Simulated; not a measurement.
Relaxations of different proposals for one formula. SiH(CH3). Multiplicity 1 throughout.

Level of theory: PBE/def2-TZVP, restricted as run.

```
      start  first stationary point        final structure  point group  ΔE (kcal/mol)
-  --------  ----------------------  ---------------------  -----------  -------------
A  bent 150                 minimum  same bonds, bent, 94°           Cs            0.0
B   bent 90                 minimum  same bonds, bent, 94°           Cs            0.0
C    linear                 minimum  same bonds, bent, 94°           Cs            0.0
D  bent 120                 minimum  same bonds, bent, 94°           Cs            0.0
```

ΔE is the electronic energy of the final structure above the lowest one found. Bonds are judged by distance (1.2 times the sum of covalent radii, 1.32 for bridging hydrogen, 1.5 where pieces are held stiffly; atoms across a flat four-ring of two O, N, S or halogen bridges, and doubly bridged s-block atoms, are not joined). A few starts can't show that the lowest structure is among them.
